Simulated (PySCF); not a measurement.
IRb (SMILES [Rb][I]), singlet, geometry from GFN2-xTB (such geometries of metal compounds can be far from the true shape) (core potentials on I, Rb).

Here is a job for PySCF.
```python
from pyscf import gto, scf, dft, solvent

mol = gto.M(
    atom='''
Rb   -0.00000000   -0.00000000   -1.91534886
I     0.00000000    0.00000000    1.33713034
''',
    basis='def2-svpd',
    ecp={'I': 'def2-svpd', 'Rb': 'def2-svpd'},
    verbose=4,
)

mf = dft.RKS(mol)
mf.xc = 'pbe0'
mf = mf.PCM()
mf.with_solvent.method = 'COSMO'
mf.with_solvent.eps = 19.264
mf.kernel()
```

### Question
Estimate the number of basis functions that PBE0/def2-SVPD, COSMO(2-propanol) run with PySCF returns for this input.

### Answer
62

### Question
What is the computed HOMO-LUMO gap (PBE0/def2-SVPD, COSMO(2-propanol))?

### Answer
5.57 eV
